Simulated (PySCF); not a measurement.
Species: C2H11FN2Si2.
Structure used (GFN2-xTB), in Å, numbered top down from 1:
```
atom  x, y, z in Å
N1    -2.8510    0.0058    0.7847
C2    -2.4710    0.4006   -0.5578
C3    -1.0178    0.8631   -0.7128
Si4    0.2359   -0.4553   -0.1703
N5     1.7929    0.0887   -0.6911
Si6    3.3096   -0.6740   -0.4302
F7     4.3730    0.3189   -1.1167
H8    -2.6344    0.7520    1.4375
H9    -2.3250   -0.8117    1.0720
H10   -2.6553   -0.4538   -1.2138
H11   -3.1505    1.2057   -0.8584
H12   -0.8764    1.7744   -0.1256
H13   -0.8522    1.1385   -1.7560
H14   -0.0782   -1.7610   -0.7686
H15    0.2989   -0.6080    1.2905
H16    1.8158    0.8851   -1.3068
H17    3.4367   -1.9390   -1.1362
H18    3.6403   -0.7239    0.9830
```

Computed at PBE0/pcSseg-1 (PySCF, non-relativistic), with Q(14N) = 0.02044 b: N1, 14N (I = 1): χzz = -5.507 MHz, η = 0.100; N5, 14N (I = 1): χzz = -3.758 MHz, η = 0.507.

Task: Where would the pure quadrupole (NQR) lines of 14N at N1 fall for the rigid, isolated species?

Result: From ν± = (3/4)|χ|(1 ± η/3) and ν0 = |χ|η/2: ν+ 4.267 MHz, ν− 3.993 MHz, ν0 0.274 MHz (primary amine nitrogen).

Task: Where would the pure quadrupole (NQR) lines of 14N at N5 fall for the rigid, isolated species?

Result: From ν± = (3/4)|χ|(1 ± η/3) and ν0 = |χ|η/2: ν+ 3.294 MHz, ν− 2.342 MHz, ν0 0.952 MHz (nitrogen bridging silicon atoms).

In a crystal, neighbours and librations shift these lines. GFN2-xTB bond lengths can be off by several hundredths of an ångström, more for odd bonds, and the gradients follow them. The basis is small and wasn't made for field gradients, so the couplings can be 20 % off.

The run behind these numbers computed NMR shieldings as well. Time: 65 s wall (with the writing of density and orbital grids); peak memory 0.84 GiB. Hardware: one thread of an Arm Neoverse N1, on a shared host.

One conformer stands for the species.
